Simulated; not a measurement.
Saddle point of C$_{2}$H$_{10}$AlN, singlet (C₂H₈AlN ([CH3][Al]([CH3])[NH2]) + H₂ → CH₆AlN ([CH3][AlH][NH2]) + CH₄; bonds formed: Al1–H6, C2–H5; bonds broken: Al1–C2, H5–H6), PBE0-D4/def2-TZVP structure:

```json
{"atom": "Al1", "x (Å)": "-0.4426", "y (Å)": "0.0504", "z (Å)": "-0.0073"}
{"atom": "C2", "x (Å)": "1.3638", "y (Å)": "-0.4853", "z (Å)": "0.9901"}
{"atom": "C3", "x (Å)": "-0.3045", "y (Å)": "-0.1528", "z (Å)": "-1.9354"}
{"atom": "N4", "x (Å)": "-1.1451", "y (Å)": "1.4779", "z (Å)": "0.7932"}
{"atom": "H5", "x (Å)": "0.0855", "y (Å)": "-1.2135", "z (Å)": "0.9431"}
{"atom": "H6", "x (Å)": "-0.9159", "y (Å)": "-1.4938", "z (Å)": "0.6970"}
{"atom": "H7", "x (Å)": "1.6131", "y (Å)": "0.5823", "z (Å)": "1.0657"}
{"atom": "H8", "x (Å)": "1.5234", "y (Å)": "-0.8952", "z (Å)": "1.9905"}
{"atom": "H9", "x (Å)": "2.0583", "y (Å)": "-0.9638", "z (Å)": "0.2984"}
{"atom": "H10", "x (Å)": "0.0866", "y (Å)": "-1.1379", "z (Å)": "-2.2044"}
{"atom": "H11", "x (Å)": "-1.2782", "y (Å)": "-0.0457", "z (Å)": "-2.4221"}
{"atom": "H12", "x (Å)": "0.3601", "y (Å)": "0.6017", "z (Å)": "-2.3673"}
{"atom": "H13", "x (Å)": "-1.8877", "y (Å)": "2.0160", "z (Å)": "0.3757"}
{"atom": "H14", "x (Å)": "-1.1169", "y (Å)": "1.6597", "z (Å)": "1.7829"}
```

Energies are electronic, without zero-point energy. Barriers and step energies count from the start structure reached by relaxing down the imaginary mode; all methods use the PBE0-D4 structures, on which another method's saddle can fall below an end. Computed with an electronic-structure code (basis: def2-TZVPP, with def2-QZVPP for the basis limit); correlated methods freeze the cores. B3LYP uses VWN-RPA correlation. Extrapolation: Hartree–Fock as exp(−7.88 √X), correlation as X^−2.97.

```tsv
method	barrier (eV)	step energy (eV)
SPW92	0.888	-0.281
PBE-D4	1.185	-0.274
BLYP-D4	1.365	-0.298
r2SCAN-D4	1.228	-0.282
B97M-V	1.268	-0.449
PBE0-D4	1.275	-0.306
B3LYP-D4	1.418	-0.328
r2SCAN0-D4	?	-0.306
BHLYP-D4	1.540	-0.377
CAM-B3LYP-D4	?	-0.351
wB97X-V	1.461	-0.333
wB97M-V	1.470	-0.300
B2PLYP	1.482	-0.327
PBE-QIDH	1.398	-0.311
RPA on PBE	1.509	-0.335
HF	1.910	-0.503
MP2	?	-0.269
CCSD	1.563	-0.347
CCSD(T)	1.506	-0.316
```

(1) Fill in the withheld barriers. (To be estimated.)

T1 diagnostic: at most 0.011.

Results:

(1) The calculation gives: MP2 1.503; r2SCAN0-D4 1.313; CAM-B3LYP-D4 1.441 eV. Each is the energy of the saddle less that of the start structure, by the same method.

For comparison, the barrier by CCSD(T) at an estimated basis limit (MP2 extrapolated from triple and quadruple zeta, plus CCSD(T) − MP2 in triple zeta) is 1.492 eV.

Labels in which every atom is bracketed show which atoms are joined, not bond orders.

For scale, one of the runs: CCSD(T)/def2-TZVPP, 275 basis functions, launched by `dft run in.yaml --threads 4 --pin off --events-out ev --progress --plain --max-ram 9574MiB`. Hardware: 4 CPU threads of an Intel Xeon, shared host. Wall time 3.3 min; peak host memory 7.4 GiB.
